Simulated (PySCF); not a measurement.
Isomers of C3H12N2OSi.

All values: CAM-B3LYP/def2-SVPD (PySCF) at GFN2-xTB geometries, gas phase, one conformer each. Core orbitals are frozen in the response; Δα² is half the sum of the squared differences of the principal polarisabilities.

Problem. Rank by dipole moment, highest first.
A. `[CH3:1][O:2][CH2:3][CH2:4][SiH:5]([NH2:6])[NH2:7]` with C1–O2–C3–C4 176°, O2–C3–C4–Si5 -49°, C3–C4–Si5–N6 85°, C4–Si5–N6–H -47° and 179°, C4–Si5–N7–H -45° and -179°
B. `[CH3:1][O:2][Si@H:3]([NH2:4])[N:5]([CH3:6])[CH3:7]` with C1–O2–Si3–N4 -52°, O2–Si3–N4–H 63° and -161°, O2–Si3–N5–C6 180°
C. `[CH3:1][CH:2]([CH3:3])[Si:4]([NH2:5])([NH2:6])[OH:7]` with C1–C2–Si4–N5 -178°, C2–Si4–N5–H 179° and 47°, C2–Si4–N6–H 55° and -172°, C2–Si4–O7–H 65°
D. `[CH3:1][NH:2][Si@@H:3]([OH:4])[N:5]([CH3:6])[CH3:7]` with C1–N2–Si3–O4 55°, N2–Si3–O4–H 53°, N2–Si3–N5–C6 -158°
E. `[CH3:1][Si@@H:2]([OH:3])[NH:4][CH2:5][CH2:6][NH2:7]` with C1–Si2–O3–H 176°, C1–Si2–N4–C5 69°, Si2–N4–C5–C6 -82°, N4–C5–C6–N7 176°, C5–C6–N7–H -179° and 62°

Solution. E (2.27 D), D (1.70 D), B (1.42 D), A (1.03 D), C (0.45 D).

Problem. Rank by HOMO–LUMO gap, lowest first.
A. `[CH3:1][CH2:2][NH:3][Si@@H:4]([NH2:5])[O:6][CH3:7]` with C1–C2–N3–Si4 -83°, C2–N3–Si4–N5 -167°, N3–Si4–N5–H 64° and -70°, N3–Si4–O6–C7 -174°
B. `[CH3:1][NH:2][Si@@H:3]([OH:4])[N:5]([CH3:6])[CH3:7]` with C1–N2–Si3–O4 55°, N2–Si3–O4–H 53°, N2–Si3–N5–C6 -158°
C. `[CH3:1][NH:2][CH2:3][Si@@H:4]([NH2:5])[O:6][CH3:7]` with C1–N2–C3–Si4 65°, N2–C3–Si4–N5 39°, C3–Si4–N5–H -62° and 78°, C3–Si4–O6–C7 178°
D. `[CH3:1][CH2:2][Si:3]([NH2:4])([NH2:5])[O:6][CH3:7]` with C1–C2–Si3–N4 -176°, C2–Si3–N4–H 170° and -57°, C2–Si3–N5–H 178° and -50°, C2–Si3–O6–C7 -60°
E. `[CH3:1][CH:2]([CH3:3])[Si:4]([NH2:5])([NH2:6])[OH:7]` with C1–C2–Si4–N5 -178°, C2–Si4–N5–H 179° and 47°, C2–Si4–N6–H 55° and -172°, C2–Si4–O7–H 65°
F. `[CH3:1][CH2:2][CH2:3][NH:4][Si@@H:5]([NH2:6])[OH:7]` with C1–C2–C3–N4 63°, C2–C3–N4–Si5 -137°, C3–N4–Si5–N6 55°, N4–Si5–N6–H -74° and 60°, N4–Si5–O7–H -171°

Solution. C (8.31 eV), B (8.80 eV), F (9.11 eV), A (9.24 eV), E (9.62 eV), D (9.75 eV).

Problem. Rank by mean static polarisability, highest first.
A. `[CH3:1][O:2][CH2:3][CH2:4][SiH:5]([NH2:6])[NH2:7]` with C1–O2–C3–C4 176°, O2–C3–C4–Si5 -49°, C3–C4–Si5–N6 85°, C4–Si5–N6–H -47° and 179°, C4–Si5–N7–H -45° and -179°
B. `[CH3:1][CH:2]([CH3:3])[Si:4]([NH2:5])([NH2:6])[OH:7]` with C1–C2–Si4–N5 -178°, C2–Si4–N5–H 179° and 47°, C2–Si4–N6–H 55° and -172°, C2–Si4–O7–H 65°
C. `[CH3:1][CH2:2][NH:3][Si@@H:4]([NH2:5])[O:6][CH3:7]` with C1–C2–N3–Si4 -83°, C2–N3–Si4–N5 -167°, N3–Si4–N5–H 64° and -70°, N3–Si4–O6–C7 -174°

Solution. A (12.41 Å³), C (12.12 Å³), B (11.87 Å³).

All values together:

| SMILES | μ (D) | HOMO (eV) | LUMO (eV) | α (Å³) | Δα (Å³) |
| --- | --- | --- | --- | --- | --- |
| CNC[Si@@H](N)OC | 1.72 | -7.33 | 0.98 | 12.23 | 2.96 |
| CCO[Si](C)(N)N | 1.62 | -8.63 | 0.95 | 11.99 | 1.66 |
| CC(C)[Si](N)(N)O | 0.45 | -8.79 | 0.83 | 11.87 | 1.40 |
| C[Si@@H](O)NCCN | 2.27 | -8.11 | 1.12 | 12.28 | 2.58 |
| CCCN[Si@@H](N)O | 1.10 | -8.02 | 1.10 | 12.09 | 2.32 |
| CC[Si](N)(N)OC | 0.46 | -8.72 | 1.03 | 11.89 | 1.09 |
| COCC[SiH](N)N | 1.03 | -8.44 | 1.24 | 12.41 | 2.51 |
| CO[Si@H](N)N(C)C | 1.42 | -7.55 | 1.16 | 12.15 | 2.62 |
| CCN[Si@@H](N)OC | 1.03 | -8.04 | 1.20 | 12.12 | 2.44 |
| CN[Si@@H](O)N(C)C | 1.70 | -7.66 | 1.13 | 12.15 | 3.01 |
| CCN[Si@@H](O)NC | 1.71 | -8.04 | 1.17 | 12.10 | 2.68 |
| CCO[Si@H](N)NC | 1.75 | -8.01 | 1.10 | 12.12 | 2.67 |

Conformers: `[CH3:1][NH:2][CH2:3][Si@@H:4]([NH2:5])[O:6][CH3:7]` with C1–N2–C3–Si4 65°, N2–C3–Si4–N5 39°, C3–Si4–N5–H -62° and 78°, C3–Si4–O6–C7 178°; `[CH3:1][CH2:2][O:3][Si:4]([CH3:5])([NH2:6])[NH2:7]` with C1–C2–O3–Si4 88°, C2–O3–Si4–C5 -162°, O3–Si4–N6–H 68° and -159°, O3–Si4–N7–H 179° and 44°; `[CH3:1][CH:2]([CH3:3])[Si:4]([NH2:5])([NH2:6])[OH:7]` with C1–C2–Si4–N5 -178°, C2–Si4–N5–H 179° and 47°, C2–Si4–N6–H 55° and -172°, C2–Si4–O7–H 65°; `[CH3:1][Si@@H:2]([OH:3])[NH:4][CH2:5][CH2:6][NH2:7]` with C1–Si2–O3–H 176°, C1–Si2–N4–C5 69°, Si2–N4–C5–C6 -82°, N4–C5–C6–N7 176°, C5–C6–N7–H -179° and 62°; `[CH3:1][CH2:2][CH2:3][NH:4][Si@@H:5]([NH2:6])[OH:7]` with C1–C2–C3–N4 63°, C2–C3–N4–Si5 -137°, C3–N4–Si5–N6 55°, N4–Si5–N6–H -74° and 60°, N4–Si5–O7–H -171°; `[CH3:1][CH2:2][Si:3]([NH2:4])([NH2:5])[O:6][CH3:7]` with C1–C2–Si3–N4 -176°, C2–Si3–N4–H 170° and -57°, C2–Si3–N5–H 178° and -50°, C2–Si3–O6–C7 -60°; `[CH3:1][O:2][CH2:3][CH2:4][SiH:5]([NH2:6])[NH2:7]` with C1–O2–C3–C4 176°, O2–C3–C4–Si5 -49°, C3–C4–Si5–N6 85°, C4–Si5–N6–H -47° and 179°, C4–Si5–N7–H -45° and -179°; `[CH3:1][O:2][Si@H:3]([NH2:4])[N:5]([CH3:6])[CH3:7]` with C1–O2–Si3–N4 -52°, O2–Si3–N4–H 63° and -161°, O2–Si3–N5–C6 180°; `[CH3:1][CH2:2][NH:3][Si@@H:4]([NH2:5])[O:6][CH3:7]` with C1–C2–N3–Si4 -83°, C2–N3–Si4–N5 -167°, N3–Si4–N5–H 64° and -70°, N3–Si4–O6–C7 -174°; `[CH3:1][NH:2][Si@@H:3]([OH:4])[N:5]([CH3:6])[CH3:7]` with C1–N2–Si3–O4 55°, N2–Si3–O4–H 53°, N2–Si3–N5–C6 -158°; `[CH3:1][CH2:2][NH:3][Si@@H:4]([OH:5])[NH:6][CH3:7]` with C1–C2–N3–Si4 -80°, C2–N3–Si4–O5 177°, N3–Si4–O5–H 58°, N3–Si4–N6–C7 -173°; `[CH3:1][CH2:2][O:3][Si@H:4]([NH2:5])[NH:6][CH3:7]` with C1–C2–O3–Si4 -179°, C2–O3–Si4–N5 49°, O3–Si4–N5–H -174° and 50°, O3–Si4–N6–C7 -179°.

Run times: 12 timed runs behind this (TDDFT CAM-B3LYP/def2-SVPD; inputs of 19 atoms) took 69 to 95 s of wall time each (median 86 s), on one thread of various Arm Neoverse and Intel Xeon processors. The hosts were shared, so the times are rough.
